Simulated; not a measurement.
`BC([SiH3])Cl` + `[SiH3]S[SiH2]S` → `[SiH3]S[SiH2]S[SiH3]` + `BCCl`  (ligand exchange at the Si–C bond)

Gas-phase electronic energies from the program, PBE0-D4/def2-TZVP geometries. CCSD(T)/CBS is the MP2 limit (def2-TZVPP, def2-QZVPP) plus CCSD(T) − MP2 in def2-TZVPP, frozen cores. DFT in def2-TZVPP. Each species was taken in one conformer, which may not be the lowest.

`BC([SiH3])Cl`:

Cartesian coordinates in Å:
```
B 0.679 0.015 1.377
C -0.351 -0.580 0.416
Si -0.110 0.344 -1.243
Cl -2.077 -0.384 0.849
H 0.378 0.821 2.203
H 1.826 -0.291 1.216
H -0.177 -1.631 0.169
H -1.137 -0.163 -2.183
H 1.250 0.068 -1.773
H -0.283 1.801 -1.030
```

`[SiH3]S[SiH2]S`:

```xyz
10

Si   -0.565   -1.192   -1.117
S     0.692    0.490   -1.517
Si    0.605    1.374    0.423
S     1.133    0.073    2.034
H    -1.149   -1.612   -2.413
H     0.201   -2.314   -0.522
H    -1.649   -0.796   -0.177
H     1.612    2.459    0.404
H    -0.759    1.894    0.681
H    -0.121   -0.376    2.204
```

`[SiH3]S[SiH2]S[SiH3]`:

Z-matrix (Å, degrees):
```
Si
S 1 2.145
H 1 1.482 2 111.2
H 1 1.484 2 109.9 3 -121.9
H 1 1.483 2 105.8 3 119.0
Si 2 2.131 1 97.6 3 82.9
S 6 2.131 2 112.8 1 -53.0
H 6 1.482 2 111.4 1 64.9
H 6 1.482 2 105.1 1 -174.6
Si 7 2.145 6 97.6 2 -52.6
H 10 1.484 7 110.0 6 -38.5
H 10 1.483 7 105.8 6 -157.6
H 10 1.482 7 111.2 6 83.4
```

`BCCl`:

Cartesian coordinates in Å:
```
B 0.870 -0.291 0.188
C -0.530 0.259 -0.178
Cl -1.936 -0.580 0.529
H 1.813 0.275 -0.287
H 1.031 -1.230 0.905
H -0.653 0.253 -1.267
H -0.595 1.315 0.109
```

Is it downhill or uphill in electronic energy at CCSD(T)/CBS, and by how much? (An estimate is asked.)

Computed: Downhill: ΔE = -62.0 kJ/mol.

What do these levels give: PBE0-D4, ωB97X-V, ωB97M-V, PBE, r2SCAN, PBE0, MP2/def2-TZVPP, SCS-MP2/def2-TZVPP, CCSD/def2-TZVPP, CCSD(T)/def2-TZVPP, MP2/def2-QZVPP, MP2/CBS(def2)? (Best estimate.)

Computed: PBE0-D4 -64.2, ωB97X-V -62.7, ωB97M-V -61.1, PBE -55.3, r2SCAN -59.8, PBE0 -60.1, MP2/def2-TZVPP -63.0, SCS-MP2/def2-TZVPP -61.9, CCSD/def2-TZVPP -59.1, CCSD(T)/def2-TZVPP -58.5, MP2/def2-QZVPP -64.8, MP2/CBS(def2) -66.5 kJ/mol.

Largest T1 diagnostic among the species: 0.012.

From PBE to PBE0 (25 % exact exchange), in def2-TZVPP and without D4, ΔE moves by −4.8 kJ/mol. The D4 term adds −6.9 kJ/mol with B3LYP and −4.0 kJ/mol with PBE0; it sums over pairs of atoms, weighted by their polarisabilities, and B3LYP, whose exchange is more repulsive, gets the larger term.

B3LYP here is the variant with VWN-RPA as its local correlation; programs differ in this.

Wall-clock times of runs on species here (7 to 13 atoms): PBE0-D4/def2-TZVPP single point (4 runs), 1.8 to 7.5 s each on 2 to 4 threads, plus one NVIDIA H100 GPU for one of the runs; wB97M-V/def2-TZVPP single point (4 runs), 5 to 25 s each on 2 to 4 threads, plus one NVIDIA H100 GPU for one of the runs; PBE0-D4/def2-TZVP relaxation (4 runs), 13 to 69 s each on 2 to 4 threads, plus one NVIDIA H100 GPU for one of the runs; PBE0-D4/def2-TZVP vibrational analysis (2 runs), 53 s to 4.4 min each on 2 threads. They ran on various AMD EPYC, Arm Neoverse and Intel Xeon processors. The hosts and some GPUs were shared, so the times are rough. The program was a development build.
